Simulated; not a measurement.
`C[S][Sn][F]` + CH₃SH → `C[S][Sn][S]C` + H–F  (ligand exchange at the Sn–F bond)

Program: an electronic-structure code. Geometries: PBE0-D4/def2-TZVP. ΔE: electronic, gas phase. CCSD(T)/CBS is the MP2 limit (def2-TZVPP, def2-QZVPP) plus CCSD(T) − MP2 in def2-TZVPP, frozen cores. This one scheme is used for every species. DFT in def2-TZVPP. B3LYP here is the variant with VWN-RPA as its local correlation; programs differ in this. HSE06 is defined as in plane-wave codes. Elements past krypton have def2 core potentials. For Sn outer-core shells are correlated without core-valence functions, which leaves a few kJ/mol of doubt a bond. One conformer a species, not always the lowest.

`C[S][Sn][F]`:

```xyz
7

C    -0.500   -0.752   -0.236
S     0.032   -0.324    1.447
Sn    1.261    1.738    1.209
F     1.038    1.881   -0.729
H    -0.160   -0.007   -0.953
H    -0.085   -1.727   -0.490
H    -1.587   -0.809   -0.248
```

CH₃SH:

Cartesian coordinates in Å:
```
C -0.021 0.474 0.129
S 0.741 -0.997 -0.591
H -0.940 0.743 -0.391
H 0.699 1.282 0.001
H -0.213 0.345 1.193
H -0.267 -1.846 -0.341
```

`C[S][Sn][S]C`:

Z-matrix (Å, degrees):
```
C
S 1 1.816
H 1 1.090 2 107.2
H 1 1.089 2 111.4 3 -119.3
H 1 1.089 2 110.4 3 118.7
Sn 2 2.432 1 109.2 3 131.3
S 6 2.432 2 102.0 1 28.0
C 7 1.816 6 109.2 2 28.0
H 8 1.090 7 107.2 6 131.3
H 8 1.089 7 111.4 6 12.0
H 8 1.089 7 110.4 6 -110.1
```

H–F:

```xyz
2

F     0.113   -0.219   -0.388
H    -0.113    0.219    0.388
```

| level | ΔE (kJ/mol) |
| --- | --- |
| BLYP-D4 | 28.3 |
| r2SCAN-D4 | 28.6 |
| PBE0-D4 | 16.9 |
| B3LYP-D4 | 26.2 |
| HSE06-D4 | 16.1 |
| ωB97X-V | 38.2 |
| ωB97M-V | 31.6 |
| LC-ωPBE | 44.9 |

Q: What does CCSD(T)/CBS give? (Best estimate.)

A: the program gave: +18.0 kJ/mol. The listed levels differ from it by 10.3, 10.6, -1.1, 8.2, -1.9, 20.2, 13.6, 26.9 kJ/mol.

Largest T1 diagnostic among the species: 0.016.

Leaving LDA and LC-ωPBE aside and taking each functional with its dispersion term where it has one, the values, not all of them listed here, spread over 22.7 kJ/mol, from HSE06-D4 to CAM-B3LYP-D4. LDA lies −14.5 kJ/mol from PBE without D4. From r2SCAN to r2SCAN0 (25 % exact exchange), in def2-TZVPP and without D4, ΔE moves by −5.2 kJ/mol.

CCSD(T)/CBS has its own doubt, a few kJ/mol and more with outer-core shells, so smaller differences from it don't rank the levels.

Wall times of runs on species here (2 to 11 atoms): BLYP-D4/def2-TZVPP single point (4 runs), 0.15 to 7 s each on 2 to 4 threads, plus one NVIDIA H100 GPU for one of the runs; wB97X-V/def2-TZVPP single point (4 runs), 0.4 to 11 s each on 2 to 4 threads, plus one NVIDIA H100 GPU for one of the runs; CCSD(T)/def2-TZVPP single point (4 runs), 0.25 s to 2.5 min each on 2 to 4 threads, plus one NVIDIA H100 GPU for one of the runs; PBE0-D4/def2-TZVP vibrational analysis (4 runs), 1.2 s to 2.8 min each on 2 to 4 threads, plus one NVIDIA H100 GPU for one of the runs. They ran on AMD EPYC 7R13 or Intel Xeon 6975P-C (where recorded). Some hosts and some GPUs were shared with other jobs. The program was a development build.
